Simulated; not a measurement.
The mendelevium ion Md5+, configuration [Rn] 5f10 (the NIST ground configuration).

Method: Dirac Kohn-Sham, PBE, spin-unpolarised, spherical densities, finite nucleus; open shells fill j = l - 1/2 first; Fermi nuclear charge, rms radius 5.89 fm (estimated from 0.836 A^(1/3) + 0.57 fm); computed with a radial shooting solver on a logarithmic mesh with Libxc functionals.

Energy parts (eV):
total: -974322.87
kinetic: 1263152.58
electron-nucleus: -2574071.07
Hartree: 352090.05
exchange-correlation: -15494.42

Orbitals (lengths in bohr, moments of r in powers of bohr; r(90%) holds 90 % of the orbital's charge):
orbital,occ.,eigenvalue (eV),<r^2>,r(90%),<r>
1s1/2,2,-145832.1,0.0001990,0.0221,0.01181
2s1/2,2,-28308.93,0.002882,0.0777,0.04866
2p1/2,2,-27435.61,0.001934,0.0666,0.03877
2p3/2,4,-21277.57,0.003089,0.0819,0.05031
3s1/2,2,-7401.525,0.01874,0.189,0.1274
3p1/2,2,-6991.207,0.01663,0.181,0.1188
3p3/2,4,-5538.091,0.02264,0.209,0.1394
3d3/2,4,-4892.293,0.01678,0.186,0.1196
3d5/2,6,-4615.316,0.01835,0.194,0.1255
4s1/2,2,-2032.526,0.08528,0.393,0.2745
4p1/2,2,-1840.070,0.08392,0.393,0.2712
4p3/2,4,-1443.761,0.1094,0.448,0.3103
4d3/2,4,-1140.157,0.1062,0.449,0.3037
4d5/2,6,-1070.203,0.1139,0.464,0.3148
4f5/2,6,-670.2158,0.1024,0.456,0.2970
4f7/2,8,-650.6616,0.1060,0.463,0.3023
5s1/2,2,-520.5279,0.3462,0.784,0.5563
5p1/2,2,-440.2245,0.3674,0.812,0.5718
5p3/2,4,-336.3393,0.4782,0.926,0.6527
5d3/2,4,-218.4705,0.5709,1.03,0.7094
5d5/2,6,-203.0044,0.6148,1.07,0.7362
5f5/2,6,-71.7400,1.089,1.49,0.9605
5f7/2,4,-69.2316,1.142,1.52,0.9831
6s1/2,2,-124.1023,1.572,1.68,1.188
6p1/2,2,-98.5382,1.869,1.84,1.293
6p3/2,4,-79.5623,2.520,2.14,1.503

The highest occupied level is 5f7/2 at -69.232 eV. For comparison, the ionisation energy in NIST's Atomic Spectra Database is 76 eV (theoretical). In exact Kohn-Sham theory the highest level is minus the ionisation energy, but local and semilocal functionals leave it too shallow, through self-interaction and a potential that decays too fast; potentials with the right tail come closer. The electron density at the nucleus is 1.328e+07 e/bohr^3.

Beside tabulated values, note that spin-unpolarised runs miss the spin-polarisation part of the exchange energy of open shells.

Timing: the run behind this took 0.18 s (wall time) on one thread (processor not recorded).
